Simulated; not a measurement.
Initial-state core-level shifts of the mendelevium ion Md2+ when its valence configuration changes from [Rn] 5f13. Method: scalar-relativistic Kohn-Sham, PBE, spin-polarised, spherical densities, finite nucleus; open shells are filled with parallel spins first (spin-orbit coupling, left out, can overturn this in heavy ions); Fermi nuclear charge, rms radius 5.89 fm (estimated from 0.836 A^(1/3) + 0.57 fm); computed with a radial shooting solver on a logarithmic mesh with Libxc functionals. Shifts are changes of the shell-averaged eigenvalues in eV (positive: less bound); the change of the density at the nucleus, which sets a Mossbauer isomer shift, is in e/bohr^3, on a base of 1.496e+07.

valence,1s,3d,4d,4f,density at nucleus
5f11 7s2,-15.016,-16.292,-16.170,-16.241,+1517
5f12 7s1,-7.154,-7.741,-7.701,-7.732,+686
5f11 6d2,-11.404,-12.584,-12.490,-12.568,+371
5f11 7p2,-18.302,-19.541,-19.424,-19.494,+412
5f12 7p1,-8.904,-9.466,-9.430,-9.460,+188
5f12 6d1,-5.604,-6.147,-6.115,-6.150,+174
5f9 6d2 7p2,-30.943,-33.755,-33.387,-33.572,+871
5f11 6d1 7p1,-14.840,-16.050,-15.947,-16.021,+389
5f11.5 6d1.5,-8.480,-9.330,-9.271,-9.326,+270

Time and hardware: 10 timed runs behind this took 0.34 to 0.36 s of wall time each (median 0.35 s), on one thread (processor not recorded).
